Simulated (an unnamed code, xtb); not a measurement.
Molecule: CsCl (charge 0, singlet). 
Coordinates optimised at B3LYP-D3(BJ)/def2-TZVP (unnamed code):
```xyz
2

Cs     0.0000     0.0000    -0.6988
Cl     0.0000     0.0000     2.2608
```
Charge 0, spin multiplicity 1.

Harmonic wavenumbers from GFN2-xTB (xtb, at its own minimum), cm⁻¹: 139.

Question: Give the harmonic wavenumbers at B3LYP-D3(BJ)/def2-TZVP (unnamed code, finite differences of forces, unscaled).

Answer: 207 cm⁻¹. Zero-point energy 0.3 kcal/mol.

Question: From these and the geometry, give the ideal-gas thermochemistry at 298.15 K and 1 atm (rigid rotor, harmonic oscillator).

Answer: Point group C∞v, rotational symmetry number 1. Rotational constants 2.062, 2.062 GHz. S(trans) 41.27, S(rot) 17.91, S(vib) 2.07, S(elec, spin only) 0.00, S 61.2 cal/(mol K). H(298) - H(0) 2.42 kcal/mol; G - E(el) -15.5 kcal/mol.
